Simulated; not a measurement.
Q: Name a neutral molecule of C, O, Si and H with LUMO energy (B3LYP/def2-TZVPP) between 0.55 and 0.85 eV and size of the dipole moment (B3LYP/def2-TZVPP) between 0.80 and 1.10 D (PBE0-D4/def2-TZVP geometry).

A: `CO[SiH2]OC` (0.65 eV, 1.08 D). Other molecules can fit too; these were computed, each in one conformer that needn't be the lowest.

B3LYP here is the variant with VWN-RPA as its local correlation; programs differ in this.

Wall-clock time of a run on this molecule: PBE0-D4/def2-TZVP vibrational analysis, 3.4 min. It ran on 4 threads of Intel Xeon Platinum 8259CL. Shared host; development build.
